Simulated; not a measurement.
Problem. Species: the nobelium ion No2+. Configuration: [Rn] 5f14. Method: Dirac Kohn-Sham, PBE, spin-unpolarised, spherical densities, point nucleus; computed with a radial shooting solver on a logarithmic mesh with Libxc functionals. Some entries of the table are withheld. Estimate them.

orbital  occ.  eigenvalue (eV)  <r> (bohr)  <1/r> (bohr^-1)
1s1/2       2        -150014.3     0.01157            151.4
2s1/2       2        -29191.06     0.04770            39.23
2p1/2       2        -28214.95     0.03802            38.99
2p3/2       4        -21715.05     0.04974            25.71
3s1/2       2              (1)      0.1251            14.02
3p1/2       2        -7168.549      0.1168            13.87
3p3/2       4        -5630.449      0.1377            10.34
3d3/2       4        -4974.459      0.1180              (2)
3d5/2       6        -4684.499      0.1240              (3)
4s1/2       2        -2056.883      0.2695            5.998
4p1/2       2        -1854.233      0.2665              (4)
4p3/2       4        -1432.975      0.3060              (5)
4d3/2       4        -1123.447      0.2991            4.491
4d5/2       6        -1049.773      0.3103            4.271
4f5/2       6        -641.8844      0.2921            4.038
4f7/2       8        -621.1779      0.2974            3.956
5s1/2       2        -486.0464      0.5454            2.728
5p1/2       2        -401.8670      0.5611            2.609
5p3/2       4        -291.0061      0.6440            2.142
5d3/2       4        -170.5087      0.7010            1.923
5d5/2       6        -154.3004      0.7291            1.832
6s1/2       2         -78.7653       1.207            1.123
6p1/2       2         -53.7705       1.345           0.9931
6p3/2       4         -37.1361       1.634           0.7880
5f5/2       6         -21.9965       1.031            1.305
5f7/2       8         -19.6561       1.072            1.259
7s1/2       0         -16.1664       3.140           0.3997
6d3/2       0         -13.4281       2.550           0.4959
6d5/2       0         -12.6057       2.701           0.4652

Solution. 
(1) 3s1/2 eigenvalue (eV): -7607.463
(2) 3d3/2 <1/r> (bohr^-1): 10.24
(3) 3d5/2 <1/r> (bohr^-1): 9.621
(4) 4p1/2 <1/r> (bohr^-1): 5.870
(5) 4p3/2 <1/r> (bohr^-1): 4.662

The calculation behind this took 0.28 s (wall time) on one thread of Intel Xeon Platinum 8559C. The host was shared, so the time is rough.
